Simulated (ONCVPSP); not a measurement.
Ranking ONCV potentials for polonium (Po)

All share these settings but for the change named:

ONCVPSP 4.0.1 input, shortened (lines: element, Z, core and valence counts, functional; n l f; lmax; l rc ep ncon nbas qcut; lloc lpopt rc5 dvloc0; l nproj debl; icmod fcfact rcfact), LDA (Perdew-Wang 92), scalar-relativistic:

```
  Po 84.00   10    5  -001012      upf
    1    0    2.00
    2    0    2.00
    2    1    6.00
    3    0    2.00
    3    1    6.00
    3    2   10.00
    4    0    2.00
    4    1    6.00
    4    2   10.00
    4    3   14.00
    5    0    2.00
    5    1    6.00
    5    2   10.00
    6    0    2.00
    6    1    2.50
    2
    0    1.45    0.00    5   10    7.00
    1    1.55    0.00    3    8    7.10
    2    1.70    0.00    3    8   11.20
    4    5    1.10    6.00
    0    2    2.30
    1    3    2.20
    2    3    3.40
    0    0.00    0.00
```

Cutoff: the first of the cutoffs (Ha) at which the residual kinetic energy of the hardest occupied pseudo-wave falls to 1 and 0.1 mHa per electron; the density cutoff is not measured.

The base gives 30 Ha.

Of 10 variants that were run, those that failed, showed a ghost or another fault, or gave nearly equal values are left out.

A variant can come out equal or close to the base.

Rank these variants from softest to hardest (loose cutoff).
A. s: qcut 5.9; p: qcut 6; d: qcut 9.4
B. s: qcut 8.2; p: qcut 8.3; d: qcut 13.2
C. s: qcut 5; p: qcut 5.1; d: qcut 8
D. s: qcut 6.3; p: qcut 6.4; d: qcut 10
E. s: qcut 9.5; p: qcut 9.6; d: qcut 15.2

B (29 Ha), E (37 Ha), D (43 Ha), A (67 Ha), C (88 Ha).

Cost: 6 timed runs behind this took 6.7 to 6.8 s of wall time each (median 6.8 s), on one thread (processor not recorded).
